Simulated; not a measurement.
Kinetic energies: the exact non-interacting value of the Kohn-Sham orbitals and orbital-free approximations, in hartree. Species: Ga28+ [He] 2s1; Pd [Kr] 4d10; Lr2+ [Rn] 5f14 7s1; Ca [Ar] 4s2. All-electron calculation, non-relativistic Kohn-Sham, PBE, spin-polarised, spherical densities, point nucleus. Program: a radial shooting solver on a logarithmic mesh with Libxc functionals. Every spin shell is full or empty, so the densities are truly spherical. Functionals are evaluated on that one density, not self-consistently.

| functional | Ga28+ | Pd | Lr2+ | Ca |
|---|---|---|---|---|
| exact | 1049.47 | 4937.64 | 33556.3 | 676.672 |
| Thomas-Fermi | 944.98 | 4669.8 | 32133 | 629.68 |
| von Weizsacker | 970.96 | 2108.8 | 10907 | 383.41 |
| TF + vW | 1915.9 | 6778.6 | 43039 | 1013.1 |
| TF + vW/9 | 1052.9 | 4904.1 | 33345 | 672.28 |
| LC94 | 1050.8 | 4941.1 | 33570 | 677.24 |
| revAPBEK | 1058.8 | 4953.3 | 33615 | 680.16 |
| Perdew 92 | 1053.1 | 4904.5 | 33347 | 672.37 |
| Pearson | 1006.5 | 4891.1 | 33302 | 667.15 |
| LKT | 1621.0 | 5915.7 | 38415 | 865.63 |
| PG1 | 1545.8 | 5707.1 | 37335 | 828.40 |
| DePristo-Kress | 1047.6 | 4933.7 | 33491 | 676.74 |

Cost: 4 timed runs behind this needed 0.08 to 0.39 s of wall time each, on one thread (processor not recorded).
